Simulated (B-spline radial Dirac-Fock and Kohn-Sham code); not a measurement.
## The Te-like isoelectronic sequence (52 electrons), Z = 73 to 88

Method: multi-electron Dirac-Fock with separately optimised hole states, Breit and Lamb-shift corrections added in first order. Computed with an atomic code on a B-spline grid. Binding energies in eV, tabulated ground configurations ([Kr] 4d10 4f6 throughout). Correlation and solid-state effects are left out.

```
  ion       2s   3p1/2   4d3/2  outermost level  NIST ionisation energy
Ta²¹⁺  12302.1  3086.6   803.9       584.7 (4f)                610 ± 30
 W²²⁺  12767.3  3237.7   861.3       634.7 (4f)             640.6 ± 1.5
Re²³⁺  13244.3  3393.2   920.6       686.6 (4f)                720 ± 40
Os²⁴⁺  13733.0  3553.2   981.7       740.1 (4f)                770 ± 40
Ir²⁵⁺  14233.9  3717.6  1044.7       795.5 (4f)                820 ± 40
Pt²⁶⁺        ?       ?       ?                ?                       ?
Au²⁷⁺  15272.9  4060.4  1176.1       911.5 (4f)                930 ± 50
Hg²⁸⁺  15811.4  4238.8  1244.5       972.1 (4f)                990 ± 50
Tl²⁹⁺  16363.0  4422.0  1314.8      1034.5 (4f)               1060 ± 50
Pb³⁰⁺  16927.9  4610.0  1386.9      1098.6 (4f)               1120 ± 60
Bi³¹⁺  17506.5  4802.9  1460.9      1164.4 (4f)               1180 ± 60
Po³²⁺  18098.9  5000.9  1536.6      1232.0 (4f)               1250 ± 60
At³³⁺  18705.7  5203.9  1614.3      1301.3 (4f)               1320 ± 70
Rn³⁴⁺  19326.4  5412.2  1693.8      1372.3 (4f)               1390 ± 70
Fr³⁵⁺  19962.5  5625.7  1775.1      1445.0 (4f)               1460 ± 70
Ra³⁶⁺  20613.8  5844.6  1858.3      1519.5 (4f)               1530 ± 80
```

Question: Fill in the row of Pt²⁶⁺.

Answer: 2s 14747.1, 3p1/2 3886.7, 4d3/2 1109.4, outermost 852.6 (4f), NIST 870 ± 40 eV.

NIST's values are for the lowest levels; a dash marks a value that is missing or belongs to another shell. Their kind here: semi-empirical, theoretical. Where a p, d or f shell is open in either ion the computed value averages over both j values and all terms, while the table refers to the lowest levels; that difference holds spin-orbit splitting (largest in heavy or highly charged ions), term energies where several electrons share open shells, and correlation, and it can reach 10 % or more.
